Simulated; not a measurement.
Program: an electronic-structure code.

Input:

```yaml
accuracy: low
crystal:
  lattice:
    - [0.0, 5.43, 5.43]
    - [5.43, 0.0, 5.43]
    - [5.43, 5.43, 0.0]
  atoms:
    - { symbol: Si, position: [0.08517976, 0.0971926, -0.29647] }
    - { symbol: Si, position: [0.07281588, 0.06558636, 0.16752953] }
    - { symbol: Si, position: [-0.04455425, -0.00287404, 0.56306617] }
    - { symbol: Si, position: [0.21430164, 0.28516826, 0.31333993] }
    - { symbol: Si, position: [0.00594182, 0.47169157, 0.06568089] }
    - { symbol: Si, position: [0.09842921, 0.75059071, 0.10585673] }
    - { symbol: Si, position: [0.00619367, 0.55497811, 0.47410508] }
    - { symbol: Si, position: [0.09268394, 0.61628536, 0.69799105] }
    - { symbol: Si, position: [0.47181859, -0.0275535, 0.06755375] }
    - { symbol: Si, position: [0.61033723, 0.14243404, 0.14192775] }
    - { symbol: Si, position: [0.46999786, -0.02824365, 0.55867246] }
    - { symbol: Si, position: [0.57290443, 0.08961395, 0.69833721] }
    - { symbol: Si, position: [0.46018645, 0.53847238, 0.05090233] }
    - { symbol: Si, position: [0.60373476, 0.61701203, 0.20462026] }
    - { symbol: Si, position: [0.50922781, 0.46681219, 0.54038376] }
    - { symbol: Si, position: [0.65568912, 0.56386542, 0.66527742] }
    - { symbol: C, position: [0.9722764, 0.038087, 0.03387206], spin: 1.0 }
magnetization:
  spin_polarized: true
basis:
  ecutwfc: 420.0
kpoints:
  mp_grid: { grid: [2, 2, 2] }
hamiltonian:
  xc: pbe
  pseudopotentials: { kind: paw, paw: { folder: soft_1 } }
scf:
  occupations: { method: fermi_dirac, width: 0.02 }
  lower_state_search: "off"
  max_iter: 80
md:
  timestep: 1.5
  n_steps: 25
  ensemble: nvt_langevin
  temperature: 2100.0
  initial_velocities: maxwell_boltzmann
  seed: 91053
  friction: 0.01
  dt: 0.5
```

Launched with:

```bash
$ dft run input.yaml --threads 1 --pin off --max-ram 3072MiB --backend cpu --events-out ev --progress --plain --runs-dir out
```

Question: Does this input run?

Answer: The input was rejected before any iteration.

```
Error: YAML parse error: error: line 46 column 3: unknown field `dt`, expected one of timestep, n_steps, ensemble, temperature, temperature_schedule, friction, pressure, stress_2d, fix_cell, beads, quantum_up_to, nose_hoover, initial_velocities, initial_site_velocities, seed, constraints, density_extrapolation, masses
  --> <input>:46:3
   |
44 |   seed: 91053
45 |   friction: 0.01
46 |   dt: 0.5
   |   ^ unknown field `dt`, expected one of timestep, n_steps, ensemble, temperature, temperature_schedule, friction, pressure, stress_2d, fix_cell, beads, quantum_up_to, nose_hoover, initial_velocities, initial_site_velocities, seed, constraints, density_extrapolation, masses
47 | checkpoint: { write: ck, compress: false, write_wavefunctions: fals…
```

Timing: the PBE dynamics run behind this (17 atoms in its input) lasted 0.02 s of wall time on one thread of Arm Neoverse V1. The host was shared, and the program was a development build.
